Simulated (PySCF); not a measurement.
# From PBE0 to CCSD(T): MNa along the sixth-period p block

PBE0 and CCSD(T) in PySCF with def2-SVPD on every atom (core potentials on Tl, Pb, Bi, At), for the lowest determinant that a PBE0 search found; no spin–orbit coupling.

| molecule | state (unpaired electrons) | PBE0 Re (Å) | PBE0 ωe (cm⁻¹) | PBE0 De (eV) | CCSD(T) Re (Å) | CCSD(T) ωe (cm⁻¹) | CCSD(T) De (eV) |
| --- | --- | --- | --- | --- | --- | --- | --- |
| NaTl | singlet (closed shell) | 3.268 | 135 | 0.74 | 3.327 | 129 | 0.73 |
| NaPb | quartet (σ ↑, π ↑↑) | 2.974 | 165 | 1.07 | ? | ? | ? |
| NaBi | triplet (π ↑↑) | 2.990 | 188 | 1.12 | 3.061 | 177 | 0.87 |
| NaAt | singlet (closed shell) | 2.814 | 231 | 3.02 | 2.868 | 223 | 2.98 |

Question: Estimate the CCSD(T) values of NaPb by adding the mean shift from PBE0 to CCSD(T) of the other rows, and compare with the calculation.

Answer: The mean shifts are +6.1 pm, -8 cm⁻¹ and -0.10 eV, which give 3.035 Å, 157 cm⁻¹ and 0.97 eV. CCSD(T)/def2-SVPD gives Re = 3.010 Å, ωe = 168 cm⁻¹, De = 1.09 eV.

Question: What are the mean differences of PBE0 from CCSD(T) over the whole series?

Answer: Re -5.5 pm, ωe +6 cm⁻¹, De +0.07 eV.

In a basis of this size CCSD(T) is itself not converged; it tends to give bonds that are too long and too weak.

Correlated steps freeze 5 core orbitals. Closed-shell solutions of metal pairs were not tested for spin polarisation, which can lower them a little. UHF and ROHF references stand side by side, which adds small steps between rows. Correlated levels converge slowly with the basis: in double zeta they bind strong bonds too weakly, by up to about 1 eV, and carry superposition errors of some tenths. Spin–orbit coupling is left out, which matters for elements this heavy, above all for dissociation energies. Where the molecule has an RHF reference, its open-shell atoms are computed with UHF. States were picked by a PBE0 search and need not be the measured ground states.
